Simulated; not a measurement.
Species: Bh3+. Configuration: [Rn] 5f14 6d4. All-electron calculation, non-relativistic Kohn-Sham, LDA (Slater exchange, Perdew-Wang correlation), spin-polarised, spherical densities, point nucleus; open shells are filled with parallel spins first (spin-orbit coupling, left out, can overturn this in heavy ions); relativity is left out, which matters for an element this heavy. Program: a radial shooting solver on a logarithmic mesh with Libxc functionals.

Local quantities along the radius. ELF = 1/(1 + alpha^2) is the electron localisation function; alpha = (tau - tau_W)/tau_unif compares the Pauli kinetic energy density with that of the uniform gas (summed over spins); r v_xc is r times the local exchange-correlation potential of spin up (hartree bohr); -r V(r) is the screened charge that the Kohn-Sham potential of spin up presents (atomic units).

| r (bohr) | ELF | alpha | r v_xc | -r V(r) |
|---|---|---|---|---|
| 0.0006365 | 0.999 | 0.02499 | -0.05770 | 106.5 |
| 0.0008558 | 0.999 | 0.02661 | -0.07638 | 106.4 |
| 0.00116 | 0.999 | 0.02905 | -0.1013 | 106.2 |
| 0.001559 | 0.999 | 0.03259 | -0.1324 | 105.9 |
| 0.002113 | 0.999 | 0.03825 | -0.1725 | 105.5 |
| 0.002864 | 0.998 | 0.04754 | -0.2216 | 104.9 |
| 0.003851 | 0.996 | 0.06328 | -0.2779 | 104.2 |
| 0.005219 | 0.991 | 0.09394 | -0.3422 | 103.2 |
| 0.007016 | 0.976 | 0.1565 | -0.4063 | 102.0 |
| 0.009509 | 0.914 | 0.3065 | -0.4663 | 100.4 |
| 0.01278 | 0.701 | 0.6532 | -0.5137 | 98.32 |
| 0.01733 | 0.393 | 1.242 | -0.5599 | 95.63 |
| 0.02348 | 0.372 | 1.300 | -0.6382 | 92.25 |
| 0.03157 | 0.601 | 0.8155 | -0.7601 | 88.19 |
| 0.04279 | 0.695 | 0.6625 | -0.8803 | 83.10 |
| 0.05753 | 0.502 | 0.9956 | -0.9483 | 77.22 |
| 0.07796 | 0.416 | 1.185 | -1.040 | 70.22 |
| 0.1057 | 0.639 | 0.7515 | -1.199 | 62.35 |
| 0.1421 | 0.521 | 0.9587 | -1.257 | 54.04 |
| 0.1925 | 0.401 | 1.222 | -1.325 | 45.15 |
| 0.2589 | 0.701 | 0.6534 | -1.495 | 36.62 |
| 0.3508 | 0.444 | 1.119 | -1.381 | 28.55 |
| 0.4754 | 0.388 | 1.257 | -1.366 | 21.29 |
| 0.6392 | 0.706 | 0.6460 | -1.527 | 15.12 |
| 0.8663 | 0.439 | 1.130 | -1.389 | 10.30 |
| 1.165 | 0.437 | 1.136 | -1.297 | 7.216 |
| 1.579 | 0.652 | 0.7313 | -1.254 | 5.319 |
| 2.122 | 0.485 | 1.031 | -1.056 | 4.329 |
| 2.876 | 0.152 | 2.364 | -0.7388 | 3.779 |
| 3.898 | 0.014 | 8.320 | -0.4094 | 3.412 |
| 5.241 | 0.000 | 56.90 | -0.1673 | 3.167 |

On this mesh the ELF has minima near r = 0.020, 0.067, 0.17, 0.41, 1.0 bohr, which separate the shells, and maxima near 0.043 (0.69), 0.12 (0.64), 0.26 (0.70), 0.64 (0.71), 1.6 (0.65).

Cost: the run behind this took 0.35 s of wall time on one thread (processor not recorded).
